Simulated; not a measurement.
Values are calculated unless marked as measured or tabulated.
Bh III, 105 electrons, occupied as [Rn] 5f14 6d4 7s1.

Code: a radial shooting solver on a logarithmic mesh with Libxc functionals. Model: Dirac Kohn-Sham, Slater X-alpha with alpha = 0.863, spin-unpolarised, spherical densities, point nucleus; open shells are shared between the two j in proportion to 2j + 1.

Energy parts (hartree):
| part | energy |
|---|---|
| total | -42032.0499 |
| kinetic | 58078.8125 |
| electron-nucleus | -114486.5525 |
| Hartree | 15168.1216 |
| exchange | -792.4315 |

Orbitals (lengths in bohr, moments of r in powers of bohr; r(90%) holds 90 % of the orbital's charge):
orbital	occ.	eigenvalue (hartree)	r(90%)
1s1/2	2	-6265.393	0.0201
2s1/2	2	-1248.041	0.0703
2p1/2	2	-1208.601	0.0598
2p3/2	4	-897.6763	0.0766
3s1/2	2	-330.8584	0.171
3p1/2	2	-313.0914	0.164
3p3/2	4	-238.5543	0.194
3d3/2	4	-212.6021	0.172
3d5/2	6	-199.1766	0.180
4s1/2	2	-92.59744	0.355
4p1/2	2	-84.27756	0.354
4p3/2	4	-63.37481	0.411
4d3/2	4	-50.90039	0.409
4d5/2	6	-47.37116	0.424
4f5/2	6	-30.91991	0.409
4f7/2	8	-29.89732	0.416
5s1/2	2	-23.37641	0.696
5p1/2	2	-19.80337	0.717
5p3/2	4	-14.02188	0.835
5d3/2	4	-8.95264	0.911
5d5/2	6	-8.11543	0.950
5f5/2	6	-2.27581	1.24
5f7/2	8	-2.11942	1.27
6s1/2	2	-4.42743	1.47
6p1/2	2	-3.24438	1.61
6p3/2	4	-2.17812	1.97
6d3/2	1.6	-0.90731	2.76
6d5/2	2.4	-0.82714	2.93
7s1/2	1	-0.88239	3.57

The highest occupied level is 6d5/2 at -22.508 eV. For comparison, the ionisation energy in NIST's Atomic Spectra Database is 26.7 eV (semi-empirical). In exact Kohn-Sham theory the highest level is minus the ionisation energy, but local and semilocal functionals leave it too shallow, through self-interaction and a potential that decays too fast; potentials with the right tail come closer. Summed over all electrons, <r^2> = 59.07 bohr^2, which gives a Langevin (diamagnetic) susceptibility term of -46.8 x 10^-6 cm^3/mol. The density falls to 0.001 e/bohr^3 at r = 3.95 bohr.

Beside tabulated values, note that spin-unpolarised runs miss the spin-polarisation part of the exchange energy of open shells.

Run time: the run behind this needed 0.29 s of wall time on one thread (processor not recorded).
